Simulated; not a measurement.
Reaction (hydrogenolysis of a C–C bond): `C=C/C(Cl)=N/[SiH3]` + H₂ → `[SiH3]/N=C/Cl` + ethylene

Gas-phase electronic energies from the program, PBE0-D4/def2-TZVP geometries. CBS: MP2 limit from def2 TZ/QZ plus the TZ coupled-cluster correction, frozen cores. This one scheme is used for every species. Double bonds are as drawn, so ΔE can hold a change between cis and trans. One conformer a species, not always the lowest.

`C=C/C(Cl)=N/[SiH3]`:

```xyz
12

C    -0.856    2.025    1.519
C    -0.439    0.777    1.349
C    -0.061    0.155    0.081
Cl   -0.197    1.236   -1.347
N     0.325   -1.023   -0.020
Si    0.806   -1.896   -1.448
H    -0.953    2.712    0.688
H    -1.113    2.389    2.507
H    -0.344    0.094    2.187
H    -0.324   -1.968   -2.410
H     1.181   -3.264   -1.021
H     1.975   -1.237   -2.085
```

H₂:

```xyz
2

H     0.136    0.130   -0.322
H    -0.136   -0.130    0.322
```

`[SiH3]/N=C/Cl`:

```xyz
8

Si   -0.845    0.305   -0.853
N     0.202    0.541    0.518
C     0.966   -0.307    0.996
Cl    1.982    0.024    2.378
H    -0.725   -1.071   -1.415
H    -2.237    0.542   -0.401
H    -0.469    1.302   -1.882
H     1.127   -1.336    0.660
```

`C=C`:

Cartesian coordinates in Å:
```
C -0.590 -0.264 -0.141
C 0.590 0.264 0.141
H -0.997 -0.245 -1.146
H -1.199 -0.736 0.623
H 0.997 0.245 1.146
H 1.199 0.736 -0.623
```

| species | CCSD(T)/CBS(def2) energy (Eh) |
| --- | --- |
| `C=C/C(Cl)=N/[SiH3]` | -921.30510 |
| H₂ | -1.17544 |
| `[SiH3]/N=C/Cl` | -844.00397 |
| `C=C` | -78.48111 |

**Question.** Work out ΔE.

**Answer.** ΔE = (-844.00397) + (-78.48111) − (-921.30510) − (-1.17544) = -0.00454 Eh = -11.9 kJ/mol.

Largest T1 diagnostic among the species: 0.013.

In def2-TZVPP, CCSD(T) changes the Hartree–Fock value by +33.5 kJ/mol (the triples alone add +9.2 kJ/mol) and MP2 changes it by +44.7 kJ/mol. The D4 term adds +16.0 kJ/mol with B3LYP and +8.7 kJ/mol with PBE0; it sums over pairs of atoms, weighted by their polarisabilities, and B3LYP, whose exchange is more repulsive, gets the larger term. Leaving LDA and LC-ωPBE aside and taking each functional with its dispersion term where it has one, the values, not all of them listed here, spread over 21.9 kJ/mol, from BHLYP-D4 to revPBE-D4. LDA lies +18.4 kJ/mol from PBE without D4.

B3LYP here is the variant with VWN-RPA as its local correlation; programs differ in this.

Wall-clock times of runs on species here (2 to 12 atoms): revPBE-D4/def2-TZVPP single point (4 runs), 0.1 to 2.9 s each; PBE-D4/def2-TZVPP single point (4 runs), 0.1 to 3.5 s each; BHLYP-D4/def2-TZVPP single point (4 runs), 0.1 to 5 s each; LC-wPBE/def2-TZVPP single point (3 runs), 0.65 to 3.8 s each; CCSD(T)/def2-TZVPP single point (4 runs), 0.1 s to 6 min each; PBE0-D4/def2-TZVP vibrational analysis (4 runs), 0.15 s to 4.5 min each. They ran on 2 to 4 threads of various AMD EPYC and Arm Neoverse processors (where recorded). Some hosts were shared, and the program was a development build.
